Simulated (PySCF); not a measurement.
PySCF input (M06-2X/def2-TZVPD):

```python
from pyscf import gto, scf, dft

mol = gto.M(
    atom='''
    C    -0.59117901    0.04682750    0.01488081
    F     0.63603258   -0.05038036   -0.01600984
    H    -1.16567067   -0.88634511    0.02648339
    H    -1.01154853    1.05880341    0.02832029
    ''',
    basis='def2-tzvpd',
    charge=1,
    spin=0,
    verbose=4,
)

mf = dft.RKS(mol, xc='m062x').density_fit(auxbasis='def2-universal-jkfit')
mf.grids.level = 4
mf.conv_tol = 1e-9
mf.max_cycle = 100
mf.max_memory = 1500
mf.kernel()
if not mf.converged:
    mf = mf.newton()
    mf.kernel(mf.make_rdm1())
mf.analyze()
```

Output:

```
PySCF version 2.14.0

[INPUT] verbose = 4
[INPUT] num. atoms = 4
[INPUT] num. electrons = 16
[INPUT] charge = 1
[INPUT] spin (= nelec alpha-beta = 2S) = 0
[INPUT] symmetry False subgroup None
[INPUT] Mole.unit = angstrom
[INPUT] Symbol           X                Y                Z      unit          X                Y                Z       unit  Magmom
[INPUT]  1 C     -0.591179010000   0.046827500000   0.014880810000 AA   -1.117166419492   0.088491150098   0.028120655412 Bohr   0.0
[INPUT]  2 F      0.636032580000  -0.050380360000  -0.016009840000 AA    1.201927382501  -0.095205082457  -0.030254212898 Bohr   0.0
[INPUT]  3 H     -1.165670670000  -0.886345110000   0.026483390000 AA   -2.202798317738  -1.674949509747   0.050046353950 Bohr   0.0
[INPUT]  4 H     -1.011548530000   1.058803410000   0.028320290000 AA   -1.911549683406   2.000848464656   0.053517591868 Bohr   0.0

nuclear repulsion = 34.0652106218833
number of shells = 37
number of NR pGTOs = 129
number of NR cGTOs = 95
basis = def2-tzvpd
ecp = {}

******** <class 'pyscf.df.df_jk.DFRKS'> ********
method = DFRKS
initial guess = minao
damping factor = 0
level_shift factor = 0
DIIS = <class 'pyscf.scf.diis.CDIIS'>
diis_start_cycle = 1
diis_space = 8
diis_damp = 0
SCF conv_tol = 1e-09
SCF conv_tol_grad = None
SCF max_cycles = 100
direct_scf = False
XC library pyscf.dft.libxc version 7.1.2
    S. Lehtola, C. Steigemann, M. J. T. Oliveira, and M. A. L. Marques,  SoftwareX 7, 1–5 (2018)
XC functionals = m062x
    Y. Zhao and D. G. Truhlar,  Theor. Chem. Acc. 120, 215 (2008)
    Y. Zhao and D. G. Truhlar,  Theor. Chem. Acc. 120, 215 (2008)
radial grids:
    Treutler-Ahlrichs [JCP 102, 346 (1995); DOI:10.1063/1.469408] (M4) radial grids

becke partition: Becke, JCP 88, 2547 (1988); DOI:10.1063/1.454033
pruning grids: <function nwchem_prune>
grids dens level: 4
symmetrized grids: False
atomic radii adjust function: <function treutler_atomic_radii_adjust>
small_rho_cutoff = 0
Set gradient conv threshold to 3.16228e-05
Initial guess from minao.
tot grids = 88864
******** <class 'pyscf.df.df.DF'> ********
auxbasis = def2-universal-jkfit
init E= -139.297665475747
  HOMO = -0.399257554012646  LUMO = -0.120187464709272  gap/eV = 7.59388
cycle= 1 E= -138.663290533263  delta_E= 0.634  |g|= 0.564  |ddm|= 1.25
  HOMO = -0.82974731559711  LUMO = -0.493089809652037  gap/eV = 9.16092
cycle= 2 E= -138.67948264516  delta_E= -0.0162  |g|= 0.62  |ddm|= 0.611
  HOMO = -0.823331022409654  LUMO = -0.414380227296974  gap/eV = 11.12812
cycle= 3 E= -138.741227776905  delta_E= -0.0617  |g|= 0.131  |ddm|= 0.293
  HOMO = -0.798513546800677  LUMO = -0.387486511381198  gap/eV = 11.18462
cycle= 4 E= -138.743496742381  delta_E= -0.00227  |g|= 0.0121  |ddm|= 0.0605
  HOMO = -0.797250821001878  LUMO = -0.384182863806945  gap/eV = 11.24015
cycle= 5 E= -138.743526461075  delta_E= -2.97e-05  |g|= 0.00121  |ddm|= 0.0214
  HOMO = -0.797483914117272  LUMO = -0.384167776873969  gap/eV = 11.24690
cycle= 6 E= -138.743526995326  delta_E= -5.34e-07  |g|= 0.000175  |ddm|= 0.00215
  HOMO = -0.797536352442268  LUMO = -0.384200814168761  gap/eV = 11.24743
cycle= 7 E= -138.74352700698  delta_E= -1.17e-08  |g|= 3.67e-05  |ddm|= 0.00033
  HOMO = -0.797534608392287  LUMO = -0.384190509592123  gap/eV = 11.24767
cycle= 8 E= -138.743527007343  delta_E= -3.63e-10  |g|= 6.12e-06  |ddm|= 4.52e-05
  HOMO = -0.797535615275727  LUMO = -0.384190855710585  gap/eV = 11.24768
Extra cycle  E= -138.743527007349  delta_E= -5.71e-12  |g|= 4.98e-06  |ddm|= 7.61e-06
converged SCF energy = -138.743527007349
**** SCF Summaries ****
Total Energy =                        -138.743527007349172
Nuclear Repulsion Energy =              34.065210621883303
One-electron Energy =                 -252.461034953679444
Two-electron Energy =                   79.652297324446977
Two-electron Coulomb Energy =           95.862632807839034
DFT Exchange-Correlation Energy =      -16.210335483392061
HOMO-LUMO gap [eV] =                    11.247683811871161
**** MO energy ****
MO #1   energy= -25.6588623963071  occ= 2
MO #2   energy= -11.059324710084   occ= 2
MO #3   energy= -1.79572992089883  occ= 2
MO #4   energy= -1.14367289825204  occ= 2
MO #5   energy= -0.997500894588411 occ= 2
MO #6   energy= -0.974804606509275 occ= 2
MO #7   energy= -0.941405183234014 occ= 2
MO #8   energy= -0.797535615275727 occ= 2
MO #9   energy= -0.384190855710585 occ= 0
MO #10  energy= -0.179482507177482 occ= 0
MO #11  energy= -0.151145533571053 occ= 0
MO #12  energy= -0.12739116062355  occ= 0
MO #13  energy= -0.100196043384313 occ= 0
MO #14  energy= -0.0956410440431449 occ= 0
MO #15  energy= -0.059464516833516 occ= 0
MO #16  energy= -0.0573796863106186 occ= 0
MO #17  energy= -0.0399528007460214 occ= 0
MO #18  energy= -0.00706473197319468 occ= 0
MO #19  energy= 0.0401551949898564 occ= 0
MO #20  energy= 0.0566087441128904 occ= 0
MO #21  energy= 0.0652855065186075 occ= 0
MO #22  energy= 0.0846363696959101 occ= 0
MO #23  energy= 0.0875842861216719 occ= 0
MO #24  energy= 0.11138208136052   occ= 0
MO #25  energy= 0.114698557001577  occ= 0
MO #26  energy= 0.121505733170331  occ= 0
MO #27  energy= 0.169671476890569  occ= 0
MO #28  energy= 0.173528378790786  occ= 0
MO #29  energy= 0.20198465260306   occ= 0
MO #30  energy= 0.219208347261844  occ= 0
MO #31  energy= 0.225804071296988  occ= 0
MO #32  energy= 0.248344031346158  occ= 0
MO #33  energy= 0.391765775447591  occ= 0
MO #34  energy= 0.397769158554171  occ= 0
MO #35  energy= 0.427450904330557  occ= 0
MO #36  energy= 0.44114923372634   occ= 0
MO #37  energy= 0.459734573503389  occ= 0
MO #38  energy= 0.51786438806184   occ= 0
MO #39  energy= 0.523507281817574  occ= 0
MO #40  energy= 0.532320672372438  occ= 0
MO #41  energy= 0.596833439094805  occ= 0
MO #42  energy= 0.740593192016453  occ= 0
MO #43  energy= 0.751650613436021  occ= 0
MO #44  energy= 0.780678654096368  occ= 0
MO #45  energy= 0.790145123149152  occ= 0
MO #46  energy= 0.854129556520344  occ= 0
MO #47  energy= 0.868729697311187  occ= 0
MO #48  energy= 0.991813514630589  occ= 0
MO #49  energy= 1.25983031960829   occ= 0
MO #50  energy= 1.35372986099739   occ= 0
MO #51  energy= 1.49654037761035   occ= 0
MO #52  energy= 1.55167193294841   occ= 0
MO #53  energy= 1.56482883032402   occ= 0
MO #54  energy= 1.63807752714895   occ= 0
MO #55  energy= 1.76910984632476   occ= 0
MO #56  energy= 1.88571403758947   occ= 0
MO #57  energy= 1.9270554262084    occ= 0
MO #58  energy= 1.98801879390769   occ= 0
MO #59  energy= 2.03675339343153   occ= 0
MO #60  energy= 2.05529569732771   occ= 0
MO #61  energy= 2.289541547106     occ= 0
MO #62  energy= 2.34571395683488   occ= 0
MO #63  energy= 2.37106618356953   occ= 0
MO #64  energy= 2.447345800998     occ= 0
MO #65  energy= 2.56140249261935   occ= 0
MO #66  energy= 2.6771509384291    occ= 0
MO #67  energy= 2.79639852751332   occ= 0
MO #68  energy= 2.80570105483891   occ= 0
MO #69  energy= 2.81961620591382   occ= 0
MO #70  energy= 2.87369810882042   occ= 0
MO #71  energy= 2.95150400987695   occ= 0
MO #72  energy= 2.95357543116986   occ= 0
MO #73  energy= 3.08371744901904   occ= 0
MO #74  energy= 3.18011100741408   occ= 0
MO #75  energy= 3.45204437555731   occ= 0
MO #76  energy= 3.57337210697897   occ= 0
MO #77  energy= 3.65894366546031   occ= 0
MO #78  energy= 3.76629490582916   occ= 0
MO #79  energy= 3.95478419283214   occ= 0
MO #80  energy= 4.2573481222668    occ= 0
MO #81  energy= 4.91375658421169   occ= 0
MO #82  energy= 6.53551280599071   occ= 0
MO #83  energy= 6.54015799806383   occ= 0
MO #84  energy= 6.69548546718703   occ= 0
MO #85  energy= 6.75769868280897   occ= 0
MO #86  energy= 7.04923915116386   occ= 0
MO #87  energy= 7.15407847010867   occ= 0
MO #88  energy= 7.2080491763042    occ= 0
MO #89  energy= 8.15764358305819   occ= 0
MO #90  energy= 8.17540988432521   occ= 0
MO #91  energy= 8.47611558435131   occ= 0
MO #92  energy= 8.5217780629597    occ= 0
MO #93  energy= 8.87958700510404   occ= 0
MO #94  energy= 22.2264237887742   occ= 0
MO #95  energy= 57.0556328557226   occ= 0
 ** Mulliken pop on meta-lowdin orthogonal AOs  **
 ** Mulliken pop  **
pop of  0 C 1s            1.99995
pop of  0 C 2s            1.09596
pop of  0 C 3s            0.00839
pop of  0 C 4s            0.00167
pop of  0 C 5s            0.00024
pop of  0 C 6s            0.00003
pop of  0 C 2px           0.76483
pop of  0 C 2py           1.23984
pop of  0 C 2pz           0.30483
pop of  0 C 3px           0.01345
pop of  0 C 3py           0.01070
pop of  0 C 3pz           0.00436
pop of  0 C 4px           0.00221
pop of  0 C 4py           0.00187
pop of  0 C 4pz           0.00031
pop of  0 C 3dxy          0.00536
pop of  0 C 3dyz          0.00003
pop of  0 C 3dz^2         0.00216
pop of  0 C 3dxz          0.00382
pop of  0 C 3dx2-y2       0.00402
pop of  0 C 4dxy          0.00137
pop of  0 C 4dyz          0.00000
pop of  0 C 4dz^2         0.00005
pop of  0 C 4dxz          0.00065
pop of  0 C 4dx2-y2       0.00020
pop of  0 C 5dxy          0.00081
pop of  0 C 5dyz          0.00001
pop of  0 C 5dz^2         0.00034
pop of  0 C 5dxz          0.00086
pop of  0 C 5dx2-y2       0.00040
pop of  0 C 4f-3          0.00039
pop of  0 C 4f-2          0.00001
pop of  0 C 4f-1          0.00076
pop of  0 C 4f+0          0.00024
pop of  0 C 4f+1          0.00020
pop of  0 C 4f+2          0.00023
pop of  0 C 4f+3          0.00149
pop of  1 F 1s            1.99999
pop of  1 F 2s            1.77828
pop of  1 F 3s            0.00327
pop of  1 F 4s            0.00046
pop of  1 F 5s            0.00044
pop of  1 F 6s            0.00059
pop of  1 F 2px           1.55165
pop of  1 F 2py           1.94329
pop of  1 F 2pz           1.67428
pop of  1 F 3px           0.00293
pop of  1 F 3py           0.00905
pop of  1 F 3pz           0.00271
pop of  1 F 4px           0.00041
pop of  1 F 4py           0.00053
pop of  1 F 4pz           0.00103
pop of  1 F 5px           0.00146
pop of  1 F 5py           0.00003
pop of  1 F 5pz           0.00006
pop of  1 F 3dxy          0.00273
pop of  1 F 3dyz          0.00003
pop of  1 F 3dz^2         0.00232
pop of  1 F 3dxz          0.00392
pop of  1 F 3dx2-y2       0.00706
pop of  1 F 4dxy          0.00057
pop of  1 F 4dyz          0.00000
pop of  1 F 4dz^2         0.00066
pop of  1 F 4dxz          0.00035
pop of  1 F 4dx2-y2       0.00161
pop of  1 F 5dxy          0.00013
pop of  1 F 5dyz          0.00000
pop of  1 F 5dz^2         0.00018
pop of  1 F 5dxz          0.00006
pop of  1 F 5dx2-y2       0.00022
pop of  1 F 4f-3          0.00013
pop of  1 F 4f-2          0.00000
pop of  1 F 4f-1          0.00000
pop of  1 F 4f+0          0.00004
pop of  1 F 4f+1          0.00016
pop of  1 F 4f+2          0.00012
pop of  1 F 4f+3          0.00033
pop of  2 H 1s            0.74348
pop of  2 H 2s            0.01148
pop of  2 H 3s            0.00540
pop of  2 H 2px           0.00207
pop of  2 H 2py           0.00219
pop of  2 H 2pz           0.00042
pop of  2 H 3px           0.00152
pop of  2 H 3py           0.00117
pop of  2 H 3pz           0.00073
pop of  3 H 1s            0.74346
pop of  3 H 2s            0.01148
pop of  3 H 3s            0.00540
pop of  3 H 2px           0.00196
pop of  3 H 2py           0.00231
pop of  3 H 2pz           0.00042
pop of  3 H 3px           0.00171
pop of  3 H 3py           0.00099
pop of  3 H 3pz           0.00073
 ** Mulliken atomic charges  **
charge of    0C =      0.52798
charge of    1F =      0.00895
charge of    2H =      0.23152
charge of    3H =      0.23155

WARN: System has nonzero charge 1; the dipole moment is origin-dependent.
Location of origin: [0. 0. 0.]

Dipole moment(X, Y, Z, Debye): -3.26931,  0.25908,  0.08229
```
